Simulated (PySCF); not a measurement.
Ga(H)(F)2(AsH3) (AsF2GaH4), SMILES [AsH3].[F][GaH][F] (of its parts, which are bonded in the computed structure), neutral, multiplicity 1.

Geometry: B3LYP-D3(BJ)/def2-SVP. The structure was generated by enumeration; whether it is a known compound was not checked.

Method: PySCF with TDDFT-ωB97X/def2-SVPD.

Vertical excitations.  State labels are in the subgroup Cs.

Problem. Give excitation energies, oscillator strengths and character. (The exact figures need the calculation; the answer reports its results.)

Solution. 
```json
[
 {"state": "S1", "symmetry": "A'", "energy (eV)": "7.33", "λ (nm)": "169", "f": "0.029", "main pairs": "HOMO→LUMO+1 58 %, HOMO→LUMO 34 %"},
 {"state": "S2", "symmetry": "A\"", "energy (eV)": "7.56", "λ (nm)": "164", "f": "0.022", "main pairs": "HOMO→LUMO+2 90 %"},
 {"state": "S3", "symmetry": "A'", "energy (eV)": "7.70", "λ (nm)": "161", "f": "0.605", "main pairs": "HOMO→LUMO 57 %, HOMO→LUMO+1 32 %"},
 {"state": "S4", "symmetry": "A'", "energy (eV)": "8.42", "λ (nm)": "147", "f": "0.104", "main pairs": "HOMO→LUMO+3 43 %, HOMO−1→LUMO 23 %, HOMO→LUMO+6 11 %"},
 {"state": "S5", "symmetry": "A'", "energy (eV)": "8.65", "λ (nm)": "143", "f": "0.225", "main pairs": "HOMO−1→LUMO+1 32 %, HOMO→LUMO+4 32 %, HOMO→LUMO+3 20 %"},
 {"state": "S6", "symmetry": "A\"", "energy (eV)": "8.78", "λ (nm)": "141", "f": "0.020", "main pairs": "HOMO−1→LUMO+2 33 %, HOMO→LUMO+5 32 %, HOMO−2→LUMO+1 16 %, HOMO−2→LUMO+4 5 %"},
 {"state": "S7", "symmetry": "A'", "energy (eV)": "9.02", "λ (nm)": "137", "f": "0.125", "main pairs": "HOMO→LUMO+4 34 %, HOMO−1→LUMO+1 32 %, HOMO−1→LUMO+4 11 %, HOMO−5→LUMO+1 6 %"},
 {"state": "S8", "symmetry": "A'", "energy (eV)": "9.09", "λ (nm)": "136", "f": "0.027", "main pairs": "HOMO−1→LUMO 42 %, HOMO−1→LUMO+3 12 %, HOMO→LUMO+3 10 %, HOMO→LUMO+4 7 %"},
 {"state": "S9", "symmetry": "A\"", "energy (eV)": "9.10", "λ (nm)": "136", "f": "0.016", "main pairs": "HOMO−2→LUMO+1 27 %, HOMO→LUMO+5 27 %, HOMO−3→LUMO+1 15 %, HOMO−2→LUMO+4 8 %"},
 {"state": "S10", "symmetry": "A\"", "energy (eV)": "9.23", "λ (nm)": "134", "f": "0.036", "main pairs": "HOMO−3→LUMO+1 44 %, HOMO−3→LUMO+4 16 %, HOMO−2→LUMO+1 9 %"},
 {"state": "T1", "symmetry": "A'", "energy (eV)": "6.52", "λ (nm)": "190", "f": "0", "main pairs": "HOMO→LUMO+1 73 %"},
 {"state": "T2", "symmetry": "A\"", "energy (eV)": "6.63", "λ (nm)": "187", "f": "0", "main pairs": "HOMO→LUMO+2 83 %"},
 {"state": "T3", "symmetry": "A'", "energy (eV)": "6.87", "λ (nm)": "181", "f": "0", "main pairs": "HOMO→LUMO 72 %"},
 {"state": "T4", "symmetry": "A'", "energy (eV)": "7.68", "λ (nm)": "161", "f": "0", "main pairs": "HOMO−1→LUMO+1 32 %, HOMO→LUMO+4 31 %, HOMO−1→LUMO+4 17 %"}
]
```
Triplets are in the Tamm–Dancoff approximation, which puts them higher than full response would, so one can lie above its singlet here.
